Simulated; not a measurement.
**Worked example: C2H2FI + NO → C2H2I + NOF**

Species: C2H2FI `F/C=C/I`, singlet; NO (nitric oxide), doublet; C2H2I `[H]/[C]=C\I`, doublet; NOF (nitrosyl fluoride) `O=NF`, singlet. A radical takes F: the energy is the difference in strength between the C–F bond broken and the N–F bond made.

Shapes, held fixed at every level: PBE0-D4/def2-TZVP. Programs: an electronic-structure code. The zero-point and thermal change to 298 K, harmonic and unscaled (PBE0-D4/def2-TZVP), is -9.3 kJ/mol.

At B2PLYP/def2-TZVPP; 1 Eh = 2625.50 kJ/mol:

```
species  energy (Eh)
 C2H2FI  -474.714054
     NO  -129.865342
  C2H2I  -374.805192
    NOF  -229.681238
```

Q: Work out ΔH(298 K) of the reaction at this level.

A: 
1. Products less reactants: (-374.805192) + (-229.681238) − [(-474.714054) + (-129.865342)] = 0.092966 Eh = +244.1 kJ/mol.
2. With the thermal change: +244.1 + (-9.3) = +234.8 kJ/mol.

Other levels give +201.9 (r2SCAN-D4/def2-TZVPP) to +309.5 kJ/mol (HF/def2-SVP). No measured value is set beside it here. Spin contamination: NO (⟨S²⟩ up to 0.78), C2H2I (⟨S²⟩ up to 0.98). Open shells run unrestricted. For atoms past krypton def2 sets carry core potentials with scalar relativity. Outer-core shells of I are correlated, in sets that cover them unevenly. The median of the other levels is +246.6 kJ/mol.

Run times: 32 timed runs behind this (inputs of 2 to 6 atoms) needed 0.45 to 81 s of wall time each (median 2.6 s), on 2 threads of AMD EPYC 7R13 (where recorded). Of these: r2SCAN-D4/def2-TZVPP single point (4 runs), 1.1 to 4.7 s each; PBE0-D4/def2-TZVP vibrational analysis (4 runs), 3.5 to 81 s each. This isn't a like-for-like benchmark. Some hosts were shared, so the times are rough. The program was a development build.
